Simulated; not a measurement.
Reactions of `[SiH3][O][InH][Cl]`.

Isolated molecules relaxed with PBE0-D4/def2-TZVP; ΔE leaves out vibrations. CBS: MP2 limit from def2 TZ/QZ plus the TZ coupled-cluster correction, frozen cores. This one scheme is used for every species, atoms too. DFT in def2-TZVPP. No spin–orbit coupling; open shells (•) take unrestricted orbitals. Elements past krypton have def2 core potentials. Bonds to Br, Ga, In, Se are less sure, by a few kJ/mol each and by 10 to 20 or more in all where they break to atoms, as the def2 sets lack core-valence functions. Scalar relativity is left out up to krypton. One conformer a species, not always the lowest.

```
                                                                                       reaction  ωB97X-V (kJ/mol)  ωB97M-V (kJ/mol)  r2SCAN-D4 (kJ/mol)  CCSD/CBS(def2) (kJ/mol)
     `[SiH3][O][InH][Cl]` + `C[SiH]1[SiH2]B1N` → `[NH2][In]([Cl])[O][SiH3]` + `C[SiH]1B[SiH2]1`               113               103                 106                       96
                                             `[SiH3][O][InH][Cl]` → `[O][InH][Cl]`• + `[SiH3]`•               538               544                 513                      548
                `[SiH3][O][InH][Cl]` + `[OH][GaH][OH]` → `[OH][GaH][O][SiH3]` + `[OH][InH][Cl]`                -2                -2                  -3                        0
                                               `[SiH3][O][InH][Cl]` → H• + `[SiH3][O][In][Cl]`•               307               304                 285                      308
                                      `[SiH3][O][InH][Cl]` + H₂Se → `[SiH3][O][InH][SeH]` + HCl                10                 7                   5                        3
                            `[SiH3][O][InH][Cl]` + `C#CBO` → `[OH][In]([Cl])[O][SiH3]` + `BC#C`               134               140                 136                      129
                                        `[SiH3][O][InH][Cl]` + HBr → `[SiH3][O][InH][Br]` + HCl               -17               -17                 -17                      -20
                `[SiH3][O][InH][Cl]` + `C[N](C)[InH2]` → `C[N]([SiH3])[InH2]` + `C[O][InH][Cl]`                76                76                  77                       80
                   `[SiH3][O][InH][Cl]` + `F[C](F)F`• → `[SiH3][O][In][Cl]`• + trifluoromethane              -160              -170                -162                     -169
`[SiH3][O][InH][Cl]` + `N[Si](O)([AlH2])[SiH3]` → `[AlH2][InH][Cl]` + `N[Si](O)([SiH3])O[SiH3]`              -148              -157                -153                     -154
```

(1) Give the CCSD(T)/CBS values in the same order. (Estimate.)

Largest T1 diagnostic: 0.019, for `[SiH3][O][In][Cl]`•.

Results:

(1) Computed: 89, 557, 0, 308, 1, 127, -20, 78, -170, -148 kJ/mol.

Wall-clock times of runs on species here (2 to 15 atoms): PBE0-D4/def2-TZVPP single point (26 runs), 0.2 to 9.5 s each on 2 to 4 threads, plus one NVIDIA H100 GPU for one of the runs; B97M-V/def2-TZVPP single point (23 runs), 0.7 to 20 s each on 2 to 4 threads; CCSD(T)/def2-TZVPP single point (26 runs), 0.25 s to 9.5 min each on 2 to 4 threads, plus one NVIDIA H100 GPU for 2 of the runs; PBE0-D4/def2-TZVP vibrational analysis (22 runs), 1.5 s to 4.5 min each on 2 to 4 threads. They ran on various AMD EPYC, Arm Neoverse and Intel Xeon processors (where recorded). Some hosts and some GPUs were shared, and the program was a development build.
